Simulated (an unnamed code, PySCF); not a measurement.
Dimer: HF (SMILES F) (first 2 atoms) with CH6Si (SMILES C[SiH3]); geometry from B3LYP-D3(BJ)/def2-TZVP, rigid monomers moved along the line of their centres of mass till H2···H8 is 1.54 Å.
(charge 0, multiplicity 1):
```
atom    x (Å)    y (Å)    z (Å)
----  -------  -------  -------
F      0.4622   0.6342  -0.3607
H      0.7698   0.1600   0.3807
C     -1.1686   0.5600   2.4957
Si     0.3292  -0.4978   2.8591
H     -0.8720   1.5692   2.2064
H     -1.8090   0.6306   3.3767
H     -1.7555   0.1372   1.6791
H      1.2030  -0.5908   1.6489
H     -0.0454  -1.8855   3.2133
H      1.1652   0.0771   3.9370
```

Quantity: the interaction energy.

Interaction energies are E(AB) − E(A) − E(B) at the monomers' geometry in the complex; basis-set methods are counterpoise corrected.

Frozen-core correlation. CBS(a, b) extrapolates the correlation energy as X⁻³ and adds the Hartree–Fock energy of set b.

Programs: unnamed code; PySCF for the dispersion terms.

Costs are ratios of core time to PBE/def2-TZVPPD (roughly 12 s), for whole runs (searches for the state included, and forces where a run took them) on one shared machine, so rough; each difference counts from -1.91 kcal/mol (MP2/CBS(aug-cc-pV(D+d)Z, aug-cc-pV(T+d)Z) + ΔCCSD(T)/aug-cc-pV(D+d)Z, a level with limits of its own).

```tsv
level	basis functions	cost	difference (kcal/mol)
MP2/aug-cc-pV(T+d)Z	308	×0.9	0.21
PBE/def2-TZVPPD	244	×1	-0.69
PBE-D3(BJ)/def2-TZVPPD	244	×1	-1.52
B3LYP/def2-TZVPPD	244	×1	0.42
B3LYP-D3(BJ)/def2-TZVPPD	244	×1	-0.93
PBE0/def2-TZVPPD	244	×1	-0.29
PBE0-D3(BJ)/def2-TZVPPD	244	×1	-1.03
r2SCAN/def2-TZVPPD	244	×2	-0.89
r2SCAN-D3(BJ)/def2-TZVPPD	244	×2	-1.16
wB97X-V/def2-TZVPPD	244	×3	-0.35
wB97M-V/def2-TZVPPD	244	×3	-0.30
CCSD(T)/aug-cc-pV(D+d)Z	141	×6	0.66
```

The cheapest listed level whose difference stays within 0.25 kcal/mol: MP2/aug-cc-pV(T+d)Z (0.21 kcal/mol, cost ×0.9).
